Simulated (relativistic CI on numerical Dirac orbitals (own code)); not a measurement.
**Lv XCVIII: q coefficients and field-shift factors**

These numbers are calculated, not measured: Dirac-Coulomb-Breit CI, KLI orbitals optimised for each configuration, derivatives by finite differences, unscaled Slater integrals, QED left out (own radial code, finite nucleus).

Configurations in the expansion (outside the closed core [Ne]): 3s²3p⁶3d, 3s²3p⁵3d², 3s²3p⁴3d³, 3s3p⁶3d², 3p⁶3d³, 3s²3p⁶4s, 3s3p⁵3d³, 3s²3p⁶4p. Levels of other configurations are missing.

With x = (α/α₀)² − 1 an excitation energy changes as ω = ω₀ + qx; K = 2q/ω₀ is the relative enhancement. Terms are leading LS components, so labels can repeat. The field-shift factor is F = δν/δ⟨r²⟩ for the transition from the lowest level.

Lowest level 3s²3p⁶3d ²D3/2.

```csv
Level,ω₀ (cm⁻¹),q (cm⁻¹),F (GHz/fm²)
3s²3p⁵3d² ⁴D°3/2,3849967,515800,1370
3s²3p⁵3d² ⁴D°1/2,3933300,537600,1390
3s²3p⁵3d² ⁴F°5/2,3944917,495000,1390
3s²3p⁵3d² ²G°7/2,3946477,465500,1400
3s²3p⁵3d² ²P°3/2,4342988,561400,1430
3s²3p⁶3d ²D5/2,4951184,5.225e+06,1850
3s²3p⁴3d³ ²D3/2,7899079,1.078e+06,2910
3s²3p⁴3d³ ⁴P1/2,7985724,1.105e+06,2910
3s²3p⁴3d³ ²F7/2,7993098,1.035e+06,2930
3s²3p⁴3d³ ²D5/2,8000042,1.059e+06,2900
3s²3p⁴3d³ ²D3/2,8313886,1.11e+06,2870
3s²3p⁵3d² ⁴D°5/2,8698633,5.713e+06,3230
3s²3p⁵3d² ⁴G°9/2,8731297,5.658e+06,3280
3s²3p⁵3d² ⁴F°7/2,8800349,5.688e+06,3270
3s²3p⁵3d² ²H°11/2,8866996,5.618e+06,3300
3s²3p⁵3d² ⁴D°3/2,8872310,5.72e+06,3220
3s²3p⁵3d² ⁴P°5/2,8885390,5.7e+06,3250
3s²3p⁵3d² ²G°7/2,8906132,5.673e+06,3250
3s²3p⁵3d² ²S°1/2,9027109,5.731e+06,3220
3s²3p⁵3d² ²G°7/2,9076509,5.696e+06,3250
3s²3p⁵3d² ⁴D°5/2,9111694,5.729e+06,3270
3s²3p⁵3d² ²G°9/2,9131042,5.673e+06,3260
3s²3p⁵3d² ⁴S°3/2,9177821,5.755e+06,3260
```

At this charge energies of transitions that change n are usually good to better than 1 %, and those within a shell (Δn = 0) to a few per cent.

**Question.** Which transition from the lowest level has the largest |K|?

**Answer.** 3s²3p⁶3d ²D5/2 at 4951184 cm⁻¹, K = 2.11.
